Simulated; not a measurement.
Values are calculated unless marked as measured or tabulated.
Task: These are the eigenvalues of the occupied orbitals of an atom or ion with whole-number occupations (eV). Code: a radial shooting solver on a logarithmic mesh with Libxc functionals. Model: scalar-relativistic Kohn-Sham, SCAN, spin-polarised, spherical densities, finite nucleus; meta-GGA in the generalised Kohn-Sham scheme; Fermi nuclear charge, rms radius of each element as measured or else 0.836 A^(1/3) + 0.57 fm.

1s down: -105900.7
1s up: -105900.7
2s up: -20855.73
2s down: -20855.49
2p up: -17837.29
2p down: -17837.08
3s up: -6426.052
3s down: -6422.039
3p up: -5571.179
3p down: -5566.806
3d up: -4782.828
3d down: -4779.305
4s up: -2678.831
4s down: -2673.036
4p up: -2376.773
4p down: -2371.378
4d up: -2066.455
4d down: -2060.798
4f up: -1762.496

Which element is it, and in what charge state? The configuration may be excited. Open shells, if any, are filled with parallel spins first.

Result: Z = 88, radium, charge +40: Ra40+ in [Kr] 4d10 4f2. The list shows which subshells hold electrons but not how many an open one holds; the 1s level, -3891.8 hartree, gives Z - s = 88.2 by -(Z - s)^2/2, which with screening and relativity narrows Z to a few neighbours, and the depths of the outer levels then fix element, charge and occupations together.

Time and hardware: the calculation behind this took 0.17 s (wall time) on one thread (processor not recorded).
